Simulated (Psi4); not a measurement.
C₃H₃, doublet (typed; the unrestricted solution is spin-contaminated), at a GFN2-xTB geometry.

Psi4 was given this input:
```
memory 2 GB

molecule {
0 2
  C     0.00140388   -0.01899720    0.10918779
  C     0.01684836   -0.22799011    1.31038999
  C    -0.01571971    0.21271738   -1.22260886
  H     0.03012627   -0.40766541    2.34308704
  H     0.89984787    0.24626573   -1.78481618
  H    -0.94516933    0.36701923   -1.74008438
}

set basis 6-31g*
set reference uhf

energy('scf')
print_variables()
```

**Question.** What does this run give for the dipole moment, total energy, <S^2>, number of basis functions?

**Answer.** 
```json
{
  "dipole_moment": "0.07 D",
  "total_energy": "-115.2497 Eh",
  "<S^2>": "0.974",
  "number_of_basis_functions": "51"
}
```

These values belong to the state on which the SCF converged, which isn't shown to be the lowest.
